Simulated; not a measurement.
`C=[CH][Ge]([F])([F])[F]` + H₂O → `[OH][Ge]([F])([F])[F]` + `C=C` at 700 K and 1 bar (formal hydrolysis of a Ge–C bond).

Computed with an electronic-structure code on PBE0-D4/def2-TZVP structures; ΔE is electronic, products minus reactants. CCSD(T)/CBS is the MP2 limit (def2-TZVPP, def2-QZVPP) plus CCSD(T) − MP2 in def2-TZVPP, frozen cores. This one scheme is used for every species. For Ge outer-core shells are correlated without core-valence functions, which leaves a few kJ/mol of doubt a bond. Scalar relativity is left out up to krypton. One conformer a species, not always the lowest.

```csv
species,CCSD(T)/CBS energy (Eh),H − E (kJ/mol),S (J/(mol·K))
`C=[CH][Ge]([F])([F])[F]`,-2453.50292,208.6,478.5
H₂O,-76.37941,80.5,218.4
`[OH][Ge]([F])([F])[F]`,-2451.40975,117.5,430.4
`C=C`,-78.48111,168.9,268.4
```

H − E and S are ideal-gas, rigid-rotor, harmonic terms from PBE0-D4/def2-TZVP, for one conformer and one mirror image of each species. 1 Eh = 2625.50 kJ/mol, R = 8.31446 J/(mol·K).

**Question.** By hand: ΔE, ΔH, ΔS and ΔG.

**Answer.** ΔE = (-2451.40975) + (-78.48111) − (-2453.50292) − (-76.37941) = -0.00853 Eh = -22.4 kJ/mol. Δ(H − E) = 117.5 + 168.9 − 208.6 − 80.5 = -2.7, so ΔH = -25.1 kJ/mol. ΔS = 430.4 + 268.4 − 478.5 − 218.4 = 1.9 J/(mol·K). ΔG = -25.1 − 700 × (1.9)/1000 = -26.4 kJ/mol.

**Question.** By hand: the equilibrium constant, and the temperature at which ΔG would vanish if ΔH and ΔS stayed fixed.

**Answer.** log₁₀ K = −ΔG/(RT ln 10) = 2.0. ΔH and −TΔS have one sign here, so there is no such temperature. One of them is within its doubt of zero, so this could turn.

The number of gas molecules stays the same, so ΔS is small and ΔH decides. A doubt of 5 kJ/mol in ΔE shifts log₁₀ K by 0.4 here. Other conformers and mirror images would add mixing entropy, several J/(mol·K) or more a flexible species. These are equilibria of isolated gas molecules and say nothing of rates. Largest T1 diagnostic: 0.013 (customary marks: 0.02 for closed shells, 0.045 for open ones).

Wall times of runs on species here (3 to 9 atoms): PBE0-D4/def2-TZVPP single point (4 runs), 0.2 to 2.2 s each on 2 to 4 threads; PBE0-D4/def2-TZVP relaxation (4 runs), 0.8 to 22 s each on 2 to 4 threads; MP2/def2-QZVPP single point (2 runs), 10 to 20 s each on 4 threads; CCSD(T)/def2-TZVPP single point (4 runs), 0.3 s to 3 min each on 2 to 4 threads. They ran on various AMD EPYC, Arm Neoverse and Intel Xeon processors (where recorded). Some hosts were shared with other jobs. The program was a development build.
